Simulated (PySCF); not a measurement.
# Working out the ionisation energy of Rn⁺

Rn⁺ [Xe] 4f14 5d10 6s2 6p5 (2P) → Rn²⁺ [Xe] 4f14 5d10 6s2 6p4 (3P). Calculation: PySCF 2.14, in x2c-TZVPPall with one added diffuse shell each of s, p, d, f type (12s8p7d4f, 99 functions); the spin-free X2C one-electron Hamiltonian (Gaussian nucleus). Frozen: [Xe] 4f14 5d10. Energies in hartree (1 hartree = 27.21139 eV):

```json
{"part": "UHF", "Rn⁺ (lower)": "-23555.655856", "Rn²⁺ (upper)": "-23554.963026"}
{"part": "CCSD correlation", "Rn⁺ (lower)": "-0.116967", "Rn²⁺ (upper)": "-0.090823"}
{"part": "(T)", "Rn⁺ (lower)": "-0.003000", "Rn²⁺ (upper)": "-0.001951"}
```

What does Hartree-Fock give?

(-23554.963026) − (-23555.655856) = 0.692830 hartree = 18.853 eV.

What do CCSD and CCSD(T) give?

The CCSD correlation energies differ by 0.026144 hartree = 0.711 eV and the triples by 0.001049 hartree = 0.029 eV, so CCSD gives 19.564 eV and CCSD(T) 19.593 eV.

Reference: 18.99 ± 0.06 eV (theoretical estimate listed by NIST; NIST Atomic Spectra Database, ionization energies), between the lowest levels; spin-orbit coupling is absent from the calculation.

What remains against the reference includes basis incompleteness, the frozen core and higher excitations.
